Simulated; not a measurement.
Values are calculated unless marked as measured or tabulated.
Charge is removed step by step from the 1s down level of Db+, starting from 1s(up 1, down 1) 2s2 2p6 3s2 3p6 3d10 4s2 4p6 4d10 4f14 5s2 5p6 5d10 5f14 6s2 6p6 6d2 7s2. Code: a radial shooting solver on a logarithmic mesh with Libxc functionals. Model: scalar-relativistic Kohn-Sham, PBE, spin-polarised, spherical densities, point nucleus; open shells are filled with parallel spins first (spin-orbit coupling, left out, can overturn this in heavy ions).

removed (e)  E - E(0) (eV)  eigenvalue (eV)  E minus straight line (eV)
0                    0.000          -162386                       0.000
0.25                 40584          -162828                    -157.990
0.5                  81278          -163252                    -206.541
0.75                122076          -163644                    -150.728
1                   162968          -163947                       0.000

Removing the whole electron costs 162968 eV by Delta-SCF, against 162386 eV from minus the eigenvalue at the starting occupation. Slater's transition state (half an electron removed) gives 163252 eV. Integrating minus the eigenvalue over the occupation (Janak's theorem) gives 163227 eV. In this scalar-relativistic scheme the density is built from large components alone, so the theorem holds only approximately. The mean slope of the eigenvalue, de/dn, is 1560 eV per electron.

Time and hardware: 5 timed runs behind this took 0.5 to 0.53 s of wall time each (median 0.52 s), on one thread (processor not recorded).
